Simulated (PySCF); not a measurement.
Isomers C3H7FN2Si2:

A. SMILES C(/C#N)=C/N([SiH3])[SiH2]F
B. `Fc1cc([SiH3])n([SiH3])n1`
C. SMILES Fc1cnn([SiH3])c1[SiH3]

Spectrum 1. 13C{1H} NMR (computed): δ 154.0 (CH), 125.9 (C), 76.3 (CH).

Spectrum 2. 13C{1H} NMR (computed): δ 171.7 (C), 134.8 (CH), 125.1 (C).

Spectrum 3. 13C{1H} NMR (computed): δ 177.0 (C), 143.3 (C), 110.9 (CH).

- σ from GIAO-PBE0/pcSseg-1
- geometry: GFN2-xTB
- run in PySCF 2.14
- equivalent nuclei averaged, one computed conformer, no relativistic terms, in vacuum

Chemical shifts δ = σref − σ; 13C (σ = 186.93 ppm) against TMS, all at this level. Splittings of carbon signals by F and P are missing where no couplings were computed. Shifts are as computed. Against solution values, carbons near 30 ppm lie about +3 ppm off and those near 130 ppm about +5 ppm. Of 1309 compounds with measured shifts, 239 miss one by over three times the rms of a fit or turn the order of signals round; such compounds aren't used in these exercises.

**Question.** Match each spectrum to its structure.

**Answer.** 1–A, 2–C, 3–B.

- Spectrum 1 (A): 3 13C signals; δC 154.0 is an alkene carbon bearing nitrogen; δC 125.9 is a nitrile carbon.
- Spectrum 2 (C): 3 13C signals; δC 171.7 is an aromatic carbon bearing fluorine; δC 134.8 is an aromatic CH next to a ring nitrogen.
- Spectrum 3 (B): 3 13C signals; δC 177.0 is an aromatic carbon bearing fluorine; δC 143.3 is a substituted aromatic carbon next to a ring nitrogen.

Cost: 3 timed runs behind this (PBE0/pcSseg-1 NMR shielding; inputs of 15 atoms) needed 27 to 53 s of wall time each, on one thread of various Arm Neoverse and Intel Xeon processors. The hosts were shared, so the times are rough.
